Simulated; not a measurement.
C4H12NSi, charge +1, singlet, geometry from GFN2-xTB (a state made from the parent by changing its charge); PBE0/STO-3G.

The program was given this input:
Input:
```yaml
crystal:
  periodic: [false, false, false]
  atoms:
    - {symbol: C, position_ang: [1.50691188, -0.96485716, 1.18081375]}
    - {symbol: N, position_ang: [0.93238809, -0.18713339, 0.09291473]}
    - {symbol: C, position_ang: [1.95568829, 0.26990179, -0.83575726]}
    - {symbol: Si, position_ang: [-0.71027085, 0.14255372, -0.07078021]}
    - {symbol: C, position_ang: [-1.86528903, -0.55617095, 1.23565967]}
    - {symbol: C, position_ang: [-1.23984885, 1.17938244, -1.54509417]}
    - {symbol: H, position_ang: [2.02663839, -1.83481224, 0.77681692]}
    - {symbol: H, position_ang: [2.23169453, -0.35697118, 1.72422799]}
    - {symbol: H, position_ang: [0.74437007, -1.30390454, 1.87529917]}
    - {symbol: H, position_ang: [2.48194864, -0.58907267, -1.25450205]}
    - {symbol: H, position_ang: [2.68155763, 0.88986165, -0.30763380]}
    - {symbol: H, position_ang: [1.52744868, 0.84794297, -1.64890693]}
    - {symbol: H, position_ang: [-2.89994978, -0.29919209, 1.01277898]}
    - {symbol: H, position_ang: [-1.80579820, -1.64269195, 1.28988574]}
    - {symbol: H, position_ang: [-1.64035945, -0.16295034, 2.22648922]}
    - {symbol: H, position_ang: [-0.76047162, 2.15775083, -1.54562074]}
    - {symbol: H, position_ang: [-0.99868708, 0.69261575, -2.48947659]}
    - {symbol: H, position_ang: [-2.31609030, 1.34606867, -1.53256999]}
basis:
  gaussian:
    orbitals: STO-3G
    nuclear_model: gaussian
hamiltonian:
  xc: pbe0
total_charge: 1
```

Output, abridged:

```
Functional definition: PBE0
617 factors; integrals over basis functions are off by at most 3.5e-5 eV
mean field evaluation 1: about -13533.4569 eV, gradient 2.8e1 eV
mean field evaluation 2: about -13524.9922 eV, gradient 6.1e1 eV
mean field evaluation 4: about -13536.3014 eV, gradient 1.2e0 eV
mean field evaluation 8: about -13536.2420 eV, gradient 1.0e-2 eV
mean field -13536.24201677 eV, -497.4477189220 hartree, gradient 7.5e-6 eV, S^2 0.000000; 0 other end points of the search recorded, 0 dependent functions left out
reference -13536.24204130 eV, -497.4477198234 hartree; 28, 28 occupied and 18, 18 virtual orbitals, 617 factors
Total energy: -13536.24204130 eV, -497.4477198234 hartree
```
